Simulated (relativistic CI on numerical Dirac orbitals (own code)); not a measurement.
Forbidden lines of Mt LXXXVII

Method of calculation: Dirac-Coulomb-Breit CI, separate exchange-only KLI orbitals for each configuration, model QED (radiative potential, 1s self-energy scaled to tabulated hydrogen-like ionisation energies), unscaled Slater integrals (own radial code, finite nucleus).

Configuration list (outside the closed core [Ne]): 3s²3p⁶3d⁵, 3s²3p⁵3d⁶, 3s²3p⁴3d⁷, 3s3p⁶3d⁶, 3p⁶3d⁷, 3s3p⁵3d⁷, 3s²3p⁶3d⁴4s, 3s²3p⁶3d⁴4p, 3s²3p⁴3d⁶4s, 3s²3p⁵3d⁵4s, 3s²3p⁶3d⁴4f, 3s²3p⁶3d³4s², 3s²3p⁶3d⁴5s, 3p⁶3d⁶4s, 3p⁶3d⁵4s². Levels of other configurations are missing.

| λ vac (Å) | Lower | Upper | Type | A (s⁻¹) | gf | Branching (%) |
| --- | --- | --- | --- | --- | --- | --- |
| 26.797 | 3s²3p⁶3d⁵ ⁴P5/2 [2] | 3s²3p⁶3d⁵ ⁴P3/2 [18] | M1 | 3.57e+08 | 1.54e-04 | 22.6 |
| 26.836 | 3s²3p⁶3d⁵ ²G7/2 [8] | 3s²3p⁶3d⁵ ²G9/2 [25] | M1 | 2.32e+08 | 2.50e-04 | 84.9 |
| 27.246 | 3s²3p⁶3d⁵ ²H11/2 [3] | 3s²3p⁶3d⁵ ²H9/2 [19] | M1 | 1.85e+08 | 2.06e-04 | 19.6 |
| 27.758 | 3s²3p⁶3d⁵ ⁴G7/2 [4] | 3s²3p⁶3d⁵ ²F5/2 [17] | M1 | 3.36e+08 | 2.33e-04 | 35.9 |
| 27.760 | 3s²3p⁶3d⁵ ⁴P5/2 [2] | 3s²3p⁶3d⁵ ⁴D7/2 [13] | M1 | 2.65e+08 | 2.45e-04 | 25.1 |
| 28.022 | 3s²3p⁶3d⁵ ²G9/2 [6] | 3s²3p⁶3d⁵ ²H9/2 [19] | M1 | 5.45e+08 | 6.42e-04 | 57.8 |
| 28.116 | 3s²3p⁶3d⁵ ⁴D3/2 [5] | 3s²3p⁶3d⁵ ⁴P3/2 [18] | M1 | 7.97e+08 | 3.78e-04 | 50.5 |
| 28.169 | 3s²3p⁶3d⁵ ⁴D3/2 [5] | 3s²3p⁶3d⁵ ⁴D1/2 [16] | M1 | 9.07e+08 | 2.16e-04 | 67.8 |
| 28.213 | 3s²3p⁶3d⁵ ²D5/2 [1] | 3s²3p⁶3d⁵ ⁴D3/2 [5] | M1 | 8.58e+08 | 4.09e-04 | 100.0 |
| 28.281 | 3s²3p⁶3d⁵ ²G7/2 [8] | 3s²3p⁶3d⁵ ⁴F5/2 [22] | M1 | 3.86e+08 | 2.78e-04 | 34.7 |
| 28.549 | 3s²3p⁶3d⁵ ²H11/2 [3] | 3s²3p⁶3d⁵ ²I13/2 [15] | M1 | 1.31e+08 | 2.24e-04 | 99.7 |
| 28.587 | 3s²3p⁶3d⁵ ²D5/2 [1] | 3s²3p⁶3d⁵ ⁴G7/2 [4] | M1 | 4.12e+08 | 4.04e-04 | 99.9 |
| 28.587 | 3s²3p⁶3d⁵ ²H11/2 [3] | 3s²3p⁶3d⁵ ⁴G9/2 [14] | M1 | 2.39e+08 | 2.93e-04 | 33.7 |
| 28.650 | 3s²3p⁶3d⁵ ⁴P5/2 [2] | 3s²3p⁶3d⁵ ⁶S5/2 [11] | M1 | 1.60e+09 | 1.18e-03 | 89.7 |
| 28.681 | 3s²3p⁶3d⁵ ⁴G7/2 [4] | 3s²3p⁶3d⁵ ⁴G9/2 [14] | M1 | 3.85e+08 | 4.75e-04 | 54.3 |
| 28.788 | 3s²3p⁶3d⁵ ⁴G7/2 [4] | 3s²3p⁶3d⁵ ⁴D7/2 [13] | M1 | 3.76e+08 | 3.74e-04 | 35.6 |
| 28.895 | 3s²3p⁶3d⁵ ²H11/2 [3] | 3s²3p⁶3d⁵ ⁴G11/2 [12] | M1 | 6.07e+08 | 9.12e-04 | 85.7 |
| 29.040 | 3s²3p⁶3d⁵ ²D5/2 [7] | 3s²3p⁶3d⁵ ²F5/2 [17] | M1 | 3.31e+08 | 2.51e-04 | 35.5 |
| 29.555 | 3s²3p⁶3d⁵ ²G9/2 [6] | 3s²3p⁶3d⁵ ⁴D7/2 [13] | M1 | 2.33e+08 | 2.44e-04 | 22.0 |
| 29.679 | 3s²3p⁶3d⁵ ²D5/2 [1] | 3s²3p⁶3d⁵ ⁴P5/2 [2] | M1 | 1.02e+09 | 8.11e-04 | 100.0 |

Terms are leading LS components. Brackets give the number of a level in order of energy, since labels repeat. The list gives strong lines, with weight on those to low levels, among the lowest 200 of 2819 levels, so that lines to higher ones, which can be the strongest, are missing. Levels whose partners in the same complex of configurations lie outside the list can be far off, and so can their lines. Rates are taken at the computed energies, electric ones in the length gauge.

At this charge energies of transitions that change n are usually good to better than 1 %, and those within a shell (Δn = 0) to a few per cent.

LS names give the leading component of a level, which can be under half, so a name can repeat, a term be missing and a line seem to break the LS rules.

Run time: the calculation behind this took 2.1 s of wall time on one thread (processor not recorded).
